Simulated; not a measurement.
Isoelectronic series with 2 electrons, all held in the configuration [He], which need not be the ground one along the series. All-electron calculation, scalar-relativistic Kohn-Sham, BLYP, spin-polarised, spherical densities, finite nucleus; Fermi nuclear charge, rms radius of each element as measured or else 0.836 A^(1/3) + 0.57 fm. Program: a radial shooting solver on a logarithmic mesh with Libxc functionals. Total energies (hartree) and orbital eigenvalues (eV):

| ion | E (hartree) | 1s |
|---|---|---|
| K17+ | -350.86713 | -4497.753 |
| Co25+ | -719.13620 | -9386.595 |
| Br33+ | -1223.24703 | -16120.42 |
| Tc41+ | -1868.96567 | -24776.48 |
| Sb49+ | -2664.14593 | -35460.17 |
| Pr57+ | -3619.2568 | -48312.15 |
| Ho65+ | -4748.1069 | -63518.03 |
| Re73+ | -6069.1263 | -81325.53 |
| Bi81+ | -7606.9880 | -102066.2 |
| Pa89+ | -9395.3336 | -126191.8 |
| Es97+ | -11481.4339 | -154336.7 |
| Bh105+ | -13933.4314 | -187414.1 |

Run times: 12 timed runs behind this took 0.04 to 0.05 s of wall time each (median 0.04 s), on one thread (processor not recorded).
